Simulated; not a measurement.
Results of a calculation; reference values are marked as such.
Task: These are the eigenvalues of the occupied orbitals of an atom or ion with whole-number occupations (eV). Code: a radial shooting solver on a logarithmic mesh with Libxc functionals. Model: scalar-relativistic Kohn-Sham, BLYP, spin-polarised, spherical densities, finite nucleus; Fermi nuclear charge, rms radius of each element as measured or else 0.836 A^(1/3) + 0.57 fm.

1s down: -115967.6
1s up: -115967.6
2s up: -21717.79
2s down: -21717.79
2p up: -18064.47
2p down: -18064.47
3s up: -5512.801
3s down: -5512.605
3p up: -4497.978
3p down: -4497.774
3d up: -3613.847
3d down: -3613.689
4s up: -1433.318
4s down: -1433.186
4p up: -1101.572
4p down: -1101.461
4d up: -766.5942
4d down: -766.4742
4f up: -411.5612
4f down: -411.3700
5s up: -348.5711
5s down: -347.9017
5p up: -245.9303
5p down: -245.0366
5d up: -137.4892
5d down: -136.3635
6s up: -84.4463
6s down: -83.2835
6p up: -58.3521
6p down: -57.4429
5f up: -40.0926

Which element is it, and in what charge state? The configuration may be excited. Open shells, if any, are filled with parallel spins first.

Result: Z = 92, uranium, charge +4: U4+ in [Rn] 5f2. The list shows which subshells hold electrons but not how many an open one holds; the 1s level, -4261.7 hartree, gives Z - s = 92.3 by -(Z - s)^2/2, which with screening and relativity narrows Z to a few neighbours, and the depths of the outer levels then fix element, charge and occupations together.

Run time: the run behind this took 0.35 s (wall time) on one thread (processor not recorded).
